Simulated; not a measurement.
Reaction (formal hydrolysis of the Si–O bond): `O=CO[SiH2]CO` + H₂O → `OC[SiH2]O` + `O=CO`

Program: an electronic-structure code. Geometries: PBE0-D4/def2-TZVP. ΔE: electronic, gas phase. CCSD(T)/CBS adds triple-zeta CCSD(T) − MP2 to the extrapolated MP2 energy (def2 sets, frozen cores). This one scheme is used for every species. Functionals use def2-TZVPP. B3LYP here is the variant with VWN-RPA as its local correlation; programs differ in this. Each species was taken in one conformer, which may not be the lowest.

`O=CO[SiH2]CO`:

Z-matrix (Å, degrees):
```
Si
C 1 1.879
O 1 1.704 2 111.1
H 1 1.478 2 110.8 3 -113.5
H 1 1.480 2 112.1 3 121.8
O 2 1.421 1 105.7 3 162.7
H 2 1.096 1 109.2 3 -76.1
H 2 1.099 1 110.0 3 41.7
C 3 1.327 1 119.4 2 60.5
H 6 0.960 2 108.9 1 170.2
O 9 1.199 3 124.7 1 -3.2
H 9 1.100 3 111.3 1 177.0
```

H₂O:

Cartesian coordinates in Å:
```
O 0.156 0.346 -0.085
H -0.274 -0.264 -0.688
H 0.118 -0.082 0.773
```

`OC[SiH2]O`:

Z-matrix (Å, degrees):
```
C
Si 1 1.881
O 1 1.422 2 110.3
H 1 1.101 2 111.0 3 -123.9
H 1 1.094 2 110.6 3 118.3
O 2 1.658 1 107.3 3 47.6
H 2 1.492 1 111.0 3 168.9
H 2 1.482 1 110.8 3 -67.8
H 3 0.962 1 108.0 2 -44.8
H 6 0.957 2 117.7 1 92.1
```

`O=CO`:

Z-matrix (Å, degrees):
```
C
O 1 1.194
O 1 1.335 2 125.1
H 1 1.099 2 125.1 3 -180.0
H 3 0.969 1 107.3 2 0.0
```

```json
{"level": "B3LYP-D4", "ΔE (eV)": "-0.06"}
{"level": "PBE", "ΔE (eV)": "-0.15"}
```

Q: What does CCSD(T)/CBS give? (An estimate is asked.)

A: Computed: 0.00 eV. The listed levels differ from it by -0.06, -0.15 eV.

Largest T1 diagnostic among the species: 0.016.

From PBE to PBE0 (25 % exact exchange), in def2-TZVPP and without D4, ΔE moves by +0.04 eV. The D4 term adds +0.06 eV with B3LYP and +0.04 eV with PBE0; it sums over pairs of atoms, weighted by their polarisabilities, and B3LYP, whose exchange is more repulsive, gets the larger term.

CCSD(T)/CBS has its own doubt, a few kJ/mol and more with outer-core shells, so smaller differences from it don't rank the levels.

Wall-clock times of runs on species here (3 to 12 atoms): PBE0-D4/def2-TZVPP single point (4 runs), 0.2 to 3.9 s each on 2 to 4 threads; B3LYP-D4/def2-TZVPP single point (4 runs), 0.25 to 6 s each on 2 to 4 threads; PBE0-D4/def2-TZVP relaxation (4 runs), 0.8 to 42 s each on 2 to 4 threads; PBE0-D4/def2-TZVP vibrational analysis (3 runs), 0.8 s to 2.7 min each on 2 threads; CCSD(T)/def2-TZVPP single point (4 runs), 0.3 s to 5.6 min each on 2 to 4 threads. They ran on various AMD EPYC and Arm Neoverse processors (where recorded). Some hosts were shared, so the times are rough. The program was a development build.
